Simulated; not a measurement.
Ideal-gas functions of CH₂BNO, SMILES `BOC#N` at 400 K and 1 bar, from a frequency run at PBE0-D4/def2-TZVP.

Molar mass 54.85 g/mol, point group Cs (symmetry number 1), electronic degeneracy 1, moments of inertia 8.601, 92.581, 101.182 u Å². Harmonic wavenumbers (cm⁻¹, unscaled): 224, 312, 574, 586, 938, 1042, 1046, 1234, 1321, 2406, 2629, 2755.

Use S(trans) = R[1.5 ln M + 2.5 ln T − 1.1517]; rotational temperatures θ = 24.2544 K / I; S(rot) = R[ln(√π/σ · √(T³/θAθBθC)) + 1.5]; for each mode x = 1.438777 ν̃/T, S = R[x/(eˣ − 1) − ln(1 − e⁻ˣ)] and H = RT x/(eˣ − 1); 1 cm⁻¹ = 0.0119627 kJ/mol; R = 8.31446 J/(mol·K).

Question: By hand: the entropy, in J/(mol·K).

Answer: Translation 164.9. Rotation: θ = 2.82, 0.262, 0.2397 K, giving 99.2. Vibration, mode by mode: 10.33, 7.78, 3.62, 3.50, 1.28, 0.95, 0.94, 0.54, 0.42, 0.01, 0.01, 0.00, in all 29.4. Electronic 0.0. Sum 293.5 J/(mol·K).

Question: By hand: H − E and G − E in kJ/mol, counted from the electronic energy.

Answer: Zero-point energy ½ × 15067 × 0.0119627 = 90.1; thermal vibration 7.3; translation, rotation and pV give 4 RT = 13.3. H − E = 110.7 kJ/mol, and G − E = 110.7 − 400 × 293.5/1000 = -6.7 kJ/mol.

Vibration gives 10 % of the entropy.

Wall times of runs on this molecule (6 atoms): PBE0-D4/def2-TZVP relaxation, 15 s; PBE0-D4/def2-TZVP vibrational analysis, 47 s. They ran on 2 threads of Arm Neoverse V1. The hosts were shared, and the program was a development build.
